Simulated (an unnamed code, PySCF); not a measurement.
Gas-phase reaction in SMILES: [CH3][Ge]([CH3])([Br])[Br] -> [CH3] (CH3) + [CH3][Ge]([Br])[Br] (the C-Ge bond at the site shown breaks; other sites are not compared here)
Structures are relaxed separately at B3LYP-D3(BJ)/def2-TZVP in the unnamed code. Frequencies are from the unnamed code or PySCF.

Quantity: bond dissociation energy (enthalpy at 298 K, with B3LYP-D3(BJ) rigid-rotor harmonic-oscillator terms), in eV. Valence correlation only, unless marked. UHF or UKS for open shells. Spin-orbit coupling is left out. The frozen core is the preceding noble-gas configuration, with the filled d and f shells of earlier blocks. Non-relativistic. CBS(X,Y): correlation extrapolated as X^-3; Hartree-Fock from the larger set. The bracket is a focal-point correction in the basis named.

```
level                                                     program  bond dissociation energy (eV)  minus last row
-------------------------------------------------  --------------  -----------------------------  --------------
HF/aug-cc-pVDZ                                            unnamed                           2.36           -1.11
PBE-D3(BJ)/def2-TZVPD                             unnamed + dftd3                           3.24           -0.23
revPBE-D4/def2-TZVPD                              unnamed + dftd4                           3.13           -0.34
PBE0/def2-TZVP                                            unnamed                           3.24           -0.23
r2SCANh/def2-TZVPD                                        unnamed                           3.12           -0.35
HSE06-D3(BJ)/def2-TZVPD                           unnamed + dftd3                           3.32           -0.15
CAM-B3LYP-D3(BJ)/def2-TZVPD                       unnamed + dftd3                           3.29           -0.18
wB97X-V/def2-TZVPD                                        unnamed                           3.52            0.05
B2PLYP-D3(BJ)/def2-TZVPD                          unnamed + dftd3                           3.30           -0.17
RI-MP2/aug-cc-pVQZ                                        unnamed                           3.62            0.15
RI-MP2/CBS(cc-pVTZ,cc-pVQZ)                               unnamed                           3.64            0.17
SCS-MP2/STO-3G                                            unnamed                           4.37            0.90
SCS-MP2/6-31G                                             unnamed                           3.12           -0.35
SCS-MP2/6-31G*                                            unnamed                           3.32           -0.15
SCS-MP2/cc-pVDZ                                           unnamed                           3.33           -0.14
SCS-MP2/cc-pVTZ                                           unnamed                           3.48            0.01
CCSD/aug-cc-pVTZ                                          unnamed                           3.33           -0.14
CCSD(T)/STO-3G                                            unnamed                           4.30            0.83
CCSD(T)/6-31G*                                            unnamed                           3.23           -0.24
RI-MP2/CBS(cc-pVTZ,cc-pVQZ)+[CCSD(T)-MP2]/cc-pVQZ         unnamed                           3.47            0.00
CCSD(T)/CBS(aug-cc-pVTZ,aug-cc-pVQZ)                      unnamed                           3.47            0.00
```
